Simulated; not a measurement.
Reactions of C8H18O (`CC(C)COC(C)(C)C`).

Calculated with an electronic-structure code (gas phase, PBE0-D4/def2-TZVP geometries, no zero-point term in ΔE). CCSD(T)/CBS adds triple-zeta CCSD(T) − MP2 to the extrapolated MP2 energy (def2 sets, frozen cores). This one scheme is used for every species, atoms too. For atomizations the MP2-based limit and the directly extrapolated one differ by several kJ/mol either way, and by 10 to 25 for some Ge, Se and Sn compounds, so smaller differences from it don't rank the levels. No spin–orbit coupling; open shells (•) take unrestricted orbitals. Spin–orbit coupling would lower the free atoms: a little for C, O. One conformer a species, not always the lowest.

(1) Order these by ΔE at CCSD(T)/CBS, lowest first. (Estimate.)
A. `CC(C)COC(C)(C)C` → `CC(C)CO` + isobutene
B. `CC(C)COC(C)(C)C` → 8 C• + 18 H• + O•
C. `CC(C)COC(C)(C)C` → `CCCCCCCCO`
D. `CC(C)COC(C)(C)C` + H₂ → `CC(C)C` + `CC(C)CO`
E. `CC(C)COC(C)(C)C` + H₂ → `CC(C)C` + tert-butanol
F. `CC(C)COC(C)(C)C` → `CCCCOCCCC`
G. `CC(C)COC(C)(C)C` → `CC(C)OC(C)(C)C` + `[CH2]` (triplet)
H. `CC(C)COC(C)(C)C` + CH₃SH → `CSC(C)(C)C` + `CC(C)CO`

Largest T1 diagnostic: 0.011, for `[CH2]` (triplet).

## Answers

(1) E (-96.0 kJ/mol), D (-70.2 kJ/mol), H (-21.4 kJ/mol), C (+4.7 kJ/mol), F (+38.3 kJ/mol), A (+77.2 kJ/mol), G (+432.8 kJ/mol), B (+10782.5 kJ/mol).

Wall-clock times of runs on species here (2 to 27 atoms): PBE0-D4/def2-TZVP vibrational analysis (5 runs), 0.15 to 95 s each on 2 to 4 threads; PBE0-D4/def2-TZVP relaxation (12 runs), 0.15 to 49 s each on 2 to 5 threads, plus one NVIDIA H100 GPU for 5 of the runs. They ran on various AMD EPYC, Arm Neoverse and Intel Xeon processors (where recorded). Some hosts and some GPUs were shared, and the program was a development build.
